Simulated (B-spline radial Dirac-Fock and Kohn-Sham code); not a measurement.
# X-ray scattering factor of Bk⁶⁸⁺

System: the Bk⁶⁸⁺ ion, configuration [Ar] 3d10 4s1.

Input file task.json (cfg lists n, l and occupation; rrms is the nuclear radius in fm):

```json
{"items": [{
  "Z": 97,
  "q": 68,
  "cfg": [[1, 0, 2], [2, 0, 2], [2, 1, 6], [3, 0, 2], [3, 1, 6], [3, 2, 10], [4, 0, 1]],
  "A": 247,
  "rrms": 5.8153,
  "do": ["scatter"],
  "s": [0.0, 0.05, 0.1, 0.15, 0.2, 0.25, 0.3, 0.35, 0.4, 0.45, 0.5, 0.6, 0.7, 0.8, 0.9, 1.0, 1.1, 1.2, 1.4, 1.6, 1.8, 2.0, 2.5, 3.0, 3.5, 4.0, 5.0, 6.0],
  "pz": [0, 0.1, 0.14, 0.21, 0.3, 0.43, 0.63, 0.9, 1.3, 1.9, 2.7, 3.9, 5.7, 8.2, 12.0, 17.0, 25.0, 35.0, 51.0, 74.0, 110.0],
  "hv_scatter": [2000, 5000, 8047.8, 30000, 50000, 100000, 200000, 1000000]
}]}
```

Run with: `python xray_run.py task.json out`

The computed values come from a radial atomic solver: Dirac-Fock densities. f₀ is the Fourier transform of the spherical electron density, S the Waller-Hartree incoherent function, and s = sin θ/λ. The electron scattering factor follows from the Mott-Bethe formula f_e = 0.023934 Å⁻¹·(Z − f₀)/s².

```
s (Å⁻¹)      f₀       S  f_e (Å)
      0  29.000   0.000        –
   0.05  28.992   0.009  651.085
    0.1  28.966   0.034  162.832
   0.15  28.925   0.077   72.414
    0.2  28.866   0.136   40.768
   0.25  28.791   0.211   26.120
    0.3  28.700   0.302   18.163
   0.35  28.593   0.408   13.365
    0.4  28.471   0.528   10.251
   0.45  28.333   0.663    8.116
    0.5  28.180   0.810    6.589
    0.6  27.831   1.139    4.599
    0.7  27.429   1.511    3.398
    0.8  26.976   1.917    2.619
    0.9  26.477   2.351    2.084
      1  25.938   2.807    1.701
    1.1  25.363   3.279    1.417
    1.2  24.758   3.764    1.201
    1.4  23.475   4.758    0.898
    1.6  22.127   5.767    0.700
    1.8  20.750   6.778    0.563
      2  19.374   7.781    0.464
    2.5  16.093  10.186    0.310
      3  13.226  12.350    0.223
    3.5  10.878  14.232    0.168
      4   9.056  15.868    0.132
      5   6.726  18.568    0.086
      6   5.527  20.651    0.061
```

f₀ starts at the number of electrons, 29, and has fallen to half at s ≈ 2.78 Å⁻¹. The sum of ⟨r²⟩ over the electrons is 0.4557 bohr². For an ion f_e diverges as s goes to zero, because of the net charge.
